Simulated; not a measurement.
The plutonium ion Pu3+, 91 electrons, occupied as [Rn] 5f5. All-electron calculation, scalar-relativistic Kohn-Sham, PBE, spin-unpolarised, spherical densities, finite nucleus; Fermi nuclear charge, rms radius 5.8948 fm. Program: a radial shooting solver on a logarithmic mesh with Libxc functionals.

Normalised radial functions P(r) = r R(r), r in bohr:

| r | 5d |
|---|---|
| 0.002308 | 0.0003 |
| 0.002665 | 0.0004 |
| 0.003103 | 0.0006 |
| 0.003583 | 0.0009 |
| 0.004138 | 0.0012 |
| 0.004817 | 0.0018 |
| 0.005564 | 0.0027 |
| 0.006425 | 0.0039 |
| 0.007421 | 0.0056 |
| 0.008639 | 0.0083 |
| 0.009977 | 0.0120 |
| 0.01152 | 0.0171 |
| 0.01341 | 0.0248 |
| 0.01549 | 0.0350 |
| 0.01789 | 0.0490 |
| 0.02083 | 0.0691 |
| 0.02405 | 0.0945 |
| 0.02778 | 0.1273 |
| 0.03208 | 0.1686 |
| 0.03735 | 0.2217 |
| 0.04313 | 0.2804 |
| 0.04981 | 0.3445 |
| 0.05799 | 0.4121 |
| 0.06697 | 0.4669 |
| 0.07734 | 0.5004 |
| 0.09004 | 0.4965 |
| 0.104 | 0.4399 |
| 0.1201 | 0.3211 |
| 0.1387 | 0.1388 |
| 0.1615 | -0.1069 |
| 0.1865 | -0.3565 |
| 0.2153 | -0.5732 |
| 0.2507 | -0.7046 |
| 0.2895 | -0.6869 |
| 0.3344 | -0.5077 |
| 0.3893 | -0.1605 |
| 0.4496 | 0.2611 |
| 0.5192 | 0.6895 |
| 0.5996 | 1.0380 |
| 0.698 | 1.2460 |
| 0.8061 | 1.2654 |
| 0.931 | 1.1347 |
| 1.084 | 0.8959 |
| 1.252 | 0.6418 |
| 1.446 | 0.4130 |
| 1.683 | 0.2296 |
| 1.944 | 0.1161 |
| 2.245 | 0.0513 |
| 2.592 | 0.0195 |
| 3.018 | 0.0058 |
| 3.485 | 0.0015 |
| 4.025 | 0.0003 |
| 4.686 | 0.0000 |
| 5.411 | 0.0000 |

5d: eigenvalue -133.58 eV, 2 radial nodes at r = 0.152, 0.412 bohr, <r> = 0.841 bohr, 90 % of the charge inside 1.22 bohr.

Cost: the run behind this took 0.19 s on one thread (processor not recorded).
